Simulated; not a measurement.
A set of 12 reactions (substitution), with CCSD(T)/CBS values in kJ/mol:

```json
{"reaction": "`CN[SiH](N)F` + `CBO` → `CBOC` + `N[SiH](N)F`", "ΔE": "10.0"}
{"reaction": "`C[O][In]([OH])[O]C(C)C` + `[OH][GaH][F]` → `CC(C)[O][GaH][F]` + `C[O][In]([OH])[OH]`", "ΔE": "0.6"}
{"reaction": "`CCC=O` + `NBN` → `NBNC=O` + `CC`", "ΔE": "-35.8"}
{"reaction": "`C[SiH2]C1C=N1` + `C=NC(=N)O` → `C=N/C(O)=N\\C` + `[SiH3]C1C=N1`", "ΔE": "74.6"}
{"reaction": "`CCCCCCCCCCO` + H–F → `OCCCF` + `CCCCCCC`", "ΔE": "40.2"}
{"reaction": "`CC([SiH3])CO` + H–F → `OCC(F)[SiH3]` + CH₄", "ΔE": "44.6"}
{"reaction": "`CC([SiH3])CO` + `C1N[SiH2]O1` → `OCN1CO[SiH2]1` + `CC[SiH3]`", "ΔE": "1.1"}
{"reaction": "`Clc1ccsc1` + H–F → `Fc1ccsc1` + HCl", "ΔE": "29.6"}
{"reaction": "`[OH][Ti-]1([F])([F])[O]C=CC=[O+]1` + `[CH3][Al]([CH3])[OH]` → `[CH3][Al-]1([CH3])[O]C=CC=[O+]1` + `[OH][Ti]([OH])([F])[F]`", "ΔE": "-65.7"}
{"reaction": "`[CH3][Ge][F]` + `OC1=C(F)C1` → `COC1=C(F)C1` + `[F][GeH]`", "ΔE": "96.4"}
{"reaction": "`[CH3][Al]([SiH3])[Br]` + `NCSS` → `CNCSS` + `[SiH3][AlH][Br]`", "ΔE": "75.8"}
{"reaction": "`C#C[Se][SiH3]` + CH₃NH₂ → `C#CNC` + `[SiH3][SeH]`", "ΔE": "10.4"}
```

Isolated molecules relaxed with PBE0-D4/def2-TZVP; ΔE leaves out vibrations. CCSD(T)/CBS is the MP2 limit (def2-TZVPP, def2-QZVPP) plus CCSD(T) − MP2 in def2-TZVPP, frozen cores. This one scheme is used for every species. DFT in def2-TZVPP. B3LYP here is the variant with VWN-RPA as its local correlation; programs differ in this. Elements past krypton have def2 core potentials. For Br, Ga, Ge, In, Se, Ti outer-core shells are correlated without core-valence functions, which leaves a few kJ/mol of doubt a bond. Scalar relativity is left out up to krypton. One conformer a species, not always the lowest.

Task: Give the mean, mean absolute and largest difference (level minus CCSD(T)/CBS, kJ/mol) for: PBE0-D4, B3LYP-D4, ωB97X-V, ωB97M-V, B2PLYP, r2SCAN, PBE0, B3LYP, HF/def2-TZVPP, SCS-MP2/def2-TZVPP, CCSD(T)/def2-TZVPP, HF/def2-QZVPP, SCS-MP2/def2-QZVPP, MP2/CBS(def2). (Estimate.)

Result: The calculation gave: 
```csv
level,mean,mean absolute,largest
PBE0-D4,-6.5,6.8,-13.5
B3LYP-D4,-9.8,9.8,-20.4
ωB97X-V,-8.9,8.9,-17.6
ωB97M-V,-6.2,6.5,-14.7
B2PLYP,-8.2,8.2,-24.3
r2SCAN,-8.6,9.1,-24.2
PBE0,-8.5,8.7,-23.9
B3LYP,-13.3,13.3,-41.4
HF/def2-TZVPP,-16.3,16.3,-49.5
SCS-MP2/def2-TZVPP,-2.7,3.9,-10.8
CCSD(T)/def2-TZVPP,-2.6,2.8,-6.1
HF/def2-QZVPP,-16.2,16.2,-49.4
SCS-MP2/def2-QZVPP,-1.2,3.0,-9.7
MP2/CBS(def2),4.5,5.9,15.5
```

The largest T1 diagnostic in the set is 0.023, for `[OH][Ti-]1([F])([F])[O]C=CC=[O+]1` (customary mark 0.02).

CCSD(T)/CBS is a level of theory with its own doubt, and the functionals carry their triple-zeta basis error, so these figures describe this set and don't rank the functionals.

Wall-clock times of runs on species here (2 to 33 atoms): PBE0-D4/def2-TZVPP single point (45 runs), 0.15 to 23 s each on 2 to 10 threads, plus one NVIDIA H100 GPU for 7 of the runs; B97M-V/def2-TZVPP single point (36 runs), 0.45 to 31 s each on 2 to 10 threads, plus one NVIDIA H100 GPU for 5 of the runs; MP2/def2-QZVPP single point (39 runs), 4.1 to 47 s each on 2 to 10 threads, plus one NVIDIA H100 GPU for 8 of the runs; PBE0-D4/def2-TZVP vibrational analysis (32 runs), 1.2 s to 4.7 min each on 2 to 4 threads, plus one NVIDIA H100 GPU for 3 of the runs. They ran on various AMD EPYC, Arm Neoverse and Intel Xeon processors (where recorded). Some hosts and some GPUs were shared, and the program was a development build.
